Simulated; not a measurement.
Reactions of `CC(F)=CCF`.

Program: an electronic-structure code. Geometries: PBE0-D4/def2-TZVP. ΔE: electronic, gas phase. CCSD(T)/CBS adds triple-zeta CCSD(T) − MP2 to the extrapolated MP2 energy (def2 sets, frozen cores). This one scheme is used for every species. Double bonds are as drawn, so ΔE can hold a change between cis and trans. DFT in def2-TZVPP. B3LYP here is the variant with VWN-RPA as its local correlation; programs differ in this. For Ga outer-core shells are correlated without core-valence functions, which leaves a few kJ/mol of doubt a bond. Scalar relativity is left out up to krypton. Each species was taken in one conformer, which may not be the lowest.

| reaction | CCSD(T)/CBS(def2) (eV) |
| --- | --- |
| `C/C(F)=C/CF` + `[SH][GaH][Cl]` → `C[S][GaH][Cl]` + `F/C=C\CF` | 0.40 |
| `C/C(F)=C/CF` + H₂ → `C=C(C)F` + `CF` | -0.46 |
| `C/C(F)=C/CF` + `[OH][AlH][OH]` → `[OH][AlH][O]CF` + `C=C(C)F` | ? |
| `C/C(F)=C/CF` + `C=C(O)O` → `C=C(O)OC` + `F/C=C\CF` | 0.68 |
| `C/C(F)=C/CF` + `C=CCl` → `C=C(Cl)CF` + `C=C(C)F` | -0.07 |

Question: Fill in the missing values. (Estimate.)

Answer: The calculation gave: `C/C(F)=C/CF` + `[OH][AlH][OH]` → `[OH][AlH][O]CF` + `C=C(C)F`: +0.18 eV.

Largest T1 diagnostic: 0.013, for `[OH][AlH][O]CF`.

Wall-clock times of runs on species here (2 to 12 atoms): PBE0-D4/def2-TZVPP single point (13 runs), 0.05 to 4.3 s each; PBE0-D4/def2-TZVP vibrational analysis (12 runs), 0.15 s to 3.2 min each. They ran on 2 to 4 threads of various Arm Neoverse and Intel Xeon processors (where recorded). Some hosts were shared, so the times are rough. The program was a development build.
